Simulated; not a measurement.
Harmonic frequencies (cm⁻¹) at PBE0-D4/def2-TZVP from the program: 242, 334, 646, 759, 833, 874, 916, 968, 987, 2243, 2289, 3929.

Each molecule was computed in one conformer, which needn't be the lowest.

Task: Which molecule is it?
A. `O[SiH](F)F`
B. `C[Si](F)(F)I`
C. `O[SiH2]F`
D. `O[SiH](O)O`

Result: C.

Wall-clock times of runs on species here: PBE0-D4/def2-TZVP vibrational analysis (4 runs), 38 to 90 s each. They ran on 2 to 4 threads of AMD EPYC 9B45 (where recorded). Some shared hosts; development build.
